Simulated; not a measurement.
Reactions of `C=C(Br)BC`.

Computed with an electronic-structure code on PBE0-D4/def2-TZVP structures; ΔE is electronic, products minus reactants. CBS: MP2 limit from def2 TZ/QZ plus the TZ coupled-cluster correction, frozen cores. This one scheme is used for every species. Functionals use def2-TZVPP. For Br, Mg outer-core shells are correlated without core-valence functions, which leaves a few kJ/mol of doubt a bond. Scalar relativity is left out up to krypton. One conformer a species, not always the lowest.

```
                                                  reaction  CCSD(T)/CBS(def2) (kJ/mol)
`C=C(Br)BC` + `[NH2][MgH]` → `[CH3][Mg][NH2]` + `BC(=C)Br`                          23
           `C=C(Br)BC` + `O=C(O)O` → `CBOC(=O)O` + `C=CBr`                           ?
 `C=C(Br)BC` + `CB(O)[SiH3]` → `CBB(C)[SiH3]` + `C=C(O)Br`                           ?
     `C=C(Br)BC` + `CC(O)(F)F` → `COC(C)(F)F` + `BC(=C)Br`                         116
                     `C=C(Br)BC` + H₂O → `C=C(O)Br` + `BC`                         111
                       `C=C(Br)BC` + H–F → `CBF` + `C=CBr`                        -111
       `C=C(Br)BC` + `CB[SiH3]` → `CBB(C)[SiH3]` + `C=CBr`                          38
           `C=C(Br)BC` + `N[SiH3]` → `CBN[SiH3]` + `C=CBr`                         -99
                       `C=C(Br)BC` + PH₃ → `CBP` + `C=CBr`                           ?
```

Question: Fill in the missing values. (Best estimate.)

Answer: Computed: `C=C(Br)BC` + `O=C(O)O` → `CBOC(=O)O` + `C=CBr`: -80.1 kJ/mol; `C=C(Br)BC` + `CB(O)[SiH3]` → `CBB(C)[SiH3]` + `C=C(O)Br`: +248.8 kJ/mol; `C=C(Br)BC` + PH₃ → `CBP` + `C=CBr`: +8.7 kJ/mol.

Largest T1 diagnostic: 0.015, for `CBP`.

Wall-clock times of runs on species here (2 to 15 atoms): PBE0-D4/def2-TZVPP single point (21 runs), 0.15 to 4 s each; PBE0-D4/def2-TZVP relaxation (21 runs), 0.76 to 87 s each; CCSD(T)/def2-TZVPP single point (21 runs), 0.25 s to 17 min each; PBE0-D4/def2-TZVP vibrational analysis (18 runs), 0.8 s to 3.1 min each. They ran on 2 to 4 threads of various AMD EPYC, Arm Neoverse and Intel Xeon processors (where recorded). Some hosts were shared with other jobs. The program was a development build.
